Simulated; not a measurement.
Input:

Input:
```yaml
crystal:
  periodic: [false, false, false]
  atoms:
    - {symbol: B, position_ang: [-1.14843013, -0.20711146, -0.57074051]}
    - {symbol: H, position_ang: [-2.11309867, -0.00850657, 0.29779315]}
    - {symbol: H, position_ang: [-1.98906154, 0.74003706, -0.22342433]}
    - {symbol: H, position_ang: [-1.35046174, -0.84431374, -1.53393370]}
    - {symbol: O, position_ang: [1.23993208, 0.13546234, 0.48961728]}
    - {symbol: C, position_ang: [0.21255265, 0.01077363, 0.06605486]}
basis:
  gaussian:
    orbitals: def2-TZVPD
hamiltonian:
  xc: {name: B97M-V}
total_charge: 1
magnetization: {spin_polarized: true, initial_magnetization: 1}
output: {forces: true}
```

Task: Predict the final energy.

Result: -139.62097 Eh (B97M-V/def2-TZVPD). The basis has 141 functions.
